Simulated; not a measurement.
Start from `C[O][GeH]([OH])[F]` and change one atom or group to get `C[O][GeH2][OH]`.

PBE0-D4/def2-TZVP geometries, multiplicity 1. Each molecule was computed in one conformer, which needn't be the lowest.

Scalar relativity is left out up to krypton.

| property | `C[O][GeH]([OH])[F]` |
| --- | --- |
| HOMO energy (ωB97M-V/def2-TZVPP) / eV | -10.94 |
| HOMO–LUMO gap (ωB97M-V/def2-TZVPP) / eV | 12.91 |
| HOMO energy (PBE/def2-TZVPP) / eV | -6.88 |
| HOMO–LUMO gap (PBE/def2-TZVPP) / eV | 6.09 |
| LUMO energy (PBE/def2-TZVPP) / eV | -0.79 |
| size of the dipole moment (ωB97M-V/def2-TZVPP) / D | 0.71 |

What does the change do to each property? (An estimate is asked.)

The program gave:
```csv
property,`C[O][GeH2][OH]`,shift
HOMO energy (ωB97M-V/def2-TZVPP) / eV,-10.31,0.63
HOMO–LUMO gap (ωB97M-V/def2-TZVPP) / eV,12.44,-0.47
HOMO energy (PBE/def2-TZVPP) / eV,-6.35,0.53
HOMO–LUMO gap (PBE/def2-TZVPP) / eV,5.90,-0.19
LUMO energy (PBE/def2-TZVPP) / eV,-0.45,0.34
size of the dipole moment (ωB97M-V/def2-TZVPP) / D,1.94,1.23
```

With PBE0 the HOMO rises by 0.58 eV and the LUMO rises by 0.21 eV, so the gap narrows by about 0.37 eV. PBE moves the HOMO by 0.53 eV and ωB97M-V by 0.63 eV. Dipoles are sizes alone; their direction can turn.

Positive LUMOs are unbound, so they and the gaps depend on the basis.

Wall-clock times of runs on species here (10 atoms): PBE0-D4/def2-TZVPP single point (2 runs), 1.5 to 4 s each on 2 to 4 threads; PBE0-D4/def2-TZVP vibrational analysis, 73 s on 4 threads. The processor was AMD EPYC 7R13 (where recorded). Some hosts were shared with other jobs. The program was a development build.
